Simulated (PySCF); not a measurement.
Highest occupied level (eV) of eight silicon and germanium compounds: PBE beside HF, computed with PySCF for isolated molecules in the bases named; differences from unrounded values. The eight are the first of their class met in an unordered collection, after screening for sound electronic states; none was chosen by its value. Each molecule has one DFT geometry for both levels.

```tsv
molecule	basis	HF	PBE	difference
C3H7NSi, SMILES NC=C=C[SiH3]	def2-TZVP	-8.62	-4.84	3.78
CH₈FNSi₂, SMILES [SiH2](C[SiH2]F)N	def2-TZVP	-11.04	-6.14	4.90
CH₇ClN₂Si, SMILES NC[Si@@H](N)Cl	def2-TZVP	-10.06	-5.29	4.77
C2H5NO2Si, SMILES O[Si@@H]1C=NCO1	def2-TZVP	-11.12	-6.04	5.08
trisilylphosphine (H9PSi3), SMILES [SiH3]P([SiH3])[SiH3]	def2-TZVP	-9.71	-6.34	3.37
Ge(H)(OH)(NH2)2 (GeH₆N₂O), SMILES [NH2][GeH]([NH2])[OH]	def2-TZVP	-10.93	-5.86	5.07
Si(All)(F)(H)2 (C3H7FSi), SMILES C(=C)C[SiH2]F	def2-TZVP	-9.79	-6.29	3.50
GeH₅NO₂, SMILES [OH][GeH]([NH2])[OH]	def2-TZVP	-11.56	-6.30	5.27
```

PBE lies below HF in 0 and above it in 8 of the eight; the mean signed difference is 4.47 and the largest 5.27 eV.
